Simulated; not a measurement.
Results of a calculation; reference values are marked as such.
Np84+, configuration [He] 2s2 2p5 (the NIST ground configuration). Code: a radial shooting solver on a logarithmic mesh with Libxc functionals. Model: scalar-relativistic Kohn-Sham, PBEsol, spin-polarised, spherical densities, finite nucleus; open shells are filled with parallel spins first (spin-orbit coupling, left out, can overturn this in heavy ions); Fermi nuclear charge, rms radius 5.7436 fm.

Unscreened Slater integrals over Kohn-Sham orbitals (cm^-1). They are taken over the spin-up orbitals.

\begin{tabular}{lr}
integral & value \\ \hline
F0(2p,2p) & 3885500 \\
F2(2p,2p) & 1828100 \\
F0(2p,2s) & 3697400 \\
G1(2p,2s) & 2150400 \\
F0(2p,1s) & 5321600 \\
G1(2p,1s) & 1009800 \\
F0(2s,2s) & 3588300 \\
F0(2s,1s) & 5142100 \\
G0(2s,1s) & 562520 \\
F0(1s,1s) & 1.5718e+07 \\
\end{tabular}

Derived for the open shells (J is the average intra-shell exchange parameter used in DFT+U). 2p: J = F2/5 = 365600 cm^-1.

Timing: the calculation behind this took 0.07 s of wall time on one thread (processor not recorded).
